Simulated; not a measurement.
The numbers below are computed, except where a source is named.
Species: Ac36.6+. Configuration: [Ar] 3d10 4s2 4p5.4 4d10 4f7 (fractional occupations, a model configuration).

Level of theory: Dirac Kohn-Sham, BLYP, spin-unpolarised, spherical densities, finite nucleus; open shells are shared between the two j in proportion to 2j + 1; Fermi nuclear charge, rms radius 5.6697 fm (a radial shooting solver on a logarithmic mesh with Libxc functionals).

Energy parts (hartree):
total: -25022.1350
kinetic: 30225.2243
electron-nucleus: -61456.0306
Hartree: 6604.8864
exchange-correlation: -396.2151

Orbitals (lengths in bohr, moments of r in powers of bohr; r(max) is where P^2 peaks; r(90%) holds 90 % of the orbital's charge):
| orbital | occ. | eigenvalue (hartree) | <r> | <r^2> | r(90%) | r(max) |
|---|---|---|---|---|---|---|
| 1s1/2 | 2 | -3974.525 | 0.01433 | 0.0002874 | 0.0265 | 0.008617 |
| 2s1/2 | 2 | -774.0729 | 0.05944 | 0.004255 | 0.0938 | 0.05104 |
| 2p1/2 | 2 | -748.1502 | 0.04831 | 0.002948 | 0.0815 | 0.03670 |
| 2p3/2 | 4 | -628.6163 | 0.05812 | 0.004116 | 0.0945 | 0.04525 |
| 3s1/2 | 2 | -229.9610 | 0.1541 | 0.02733 | 0.227 | 0.1436 |
| 3p1/2 | 2 | -218.1199 | 0.1450 | 0.02460 | 0.219 | 0.1331 |
| 3p3/2 | 4 | -190.6067 | 0.1624 | 0.03063 | 0.243 | 0.1501 |
| 3d3/2 | 4 | -171.4992 | 0.1403 | 0.02305 | 0.218 | 0.1157 |
| 3d5/2 | 6 | -165.8093 | 0.1454 | 0.02466 | 0.224 | 0.1202 |
| 4s1/2 | 2 | -90.70423 | 0.3258 | 0.1197 | 0.464 | 0.3148 |
| 4p1/2 | 1.8 | -85.38806 | 0.3228 | 0.1185 | 0.465 | 0.3102 |
| 4p3/2 | 3.6 | -77.57141 | 0.3530 | 0.1412 | 0.506 | 0.3406 |
| 4d3/2 | 4 | -69.03503 | 0.3448 | 0.1364 | 0.506 | 0.3261 |
| 4d5/2 | 6 | -67.49713 | 0.3534 | 0.1430 | 0.517 | 0.3346 |
| 4f5/2 | 3 | -56.68357 | 0.3294 | 0.1242 | 0.497 | 0.2782 |
| 4f7/2 | 4 | -56.24940 | 0.3332 | 0.1269 | 0.502 | 0.2816 |

The highest occupied level is 4f7/2 at -1530.6 eV. Summed over all electrons, <r^2> = 3.742 bohr^2, which gives a Langevin (diamagnetic) susceptibility term of -2.96 x 10^-6 cm^3/mol. The density falls to 0.001 e/bohr^3 at r = 1.05 bohr.

The run behind this took 0.12 s (wall time) on one thread (processor not recorded).
